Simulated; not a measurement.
Starting geometry of a relaxation: [SiH2F3]−, start shape: pentagonal planar.

```xyz
6

Si    -0.0223    -0.0686     0.0000
F      1.7060    -0.0686     0.0000
F      0.5118     1.5751     0.0000
F     -1.4205     0.9473     0.0000
H     -1.2041    -0.9273     0.0000
H      0.4291    -1.4580     0.0000
```
Charge -1, spin multiplicity 1.

Task: Describe the outcome of relaxing it with PBE0-D3(BJ)/def2-TZVPD, restricted.

Result: After 7 energy evaluations the energy has fallen by 58.6 kJ/mol and the intended bonds are there, in a shape that is pentagonal planar. The end point (C2v): saddle of order 3, 1590i, 345i, 240i cm⁻¹. The lowest imaginary mode moves mainly H6, H5. The symmetry of the start probably held the run here.
Followed downhill from there, the structure relaxes by a further 608.1 kJ/mol and now the bonds are those of the previous point, in a shape that is trigonal bipyramidal, trans F/F (now against before: F–Si 1.64/1.71 against 1.67/1.89 Å; H–Si 1.50 against 1.59 Å; sorted bond angles differing by up to 51°). The end point (C2v): minimum.

Final geometry:
Bonds (Å): Si1–F2 1.710, Si1–F3 1.640, Si1–F4 1.710, Si1–H5 1.504, Si1–H6 1.504; angles (°): F2–Si1–F3 91.2, F2–Si1–F4 177.6, F2–Si1–H5 89.5, F2–Si1–H6 89.5, F3–Si1–F4 91.2, F3–Si1–H5 116.8, F3–Si1–H6 116.8, F4–Si1–H5 89.5, F4–Si1–H6 89.5, H5–Si1–H6 126.4.

Bonds are judged by distance (1.2 times the sum of covalent radii, 1.32 for bridging hydrogen, 1.5 where pieces are held stiffly; atoms across a flat four-ring of two O, N, S or halogen bridges, and doubly bridged s-block atoms, are not joined).
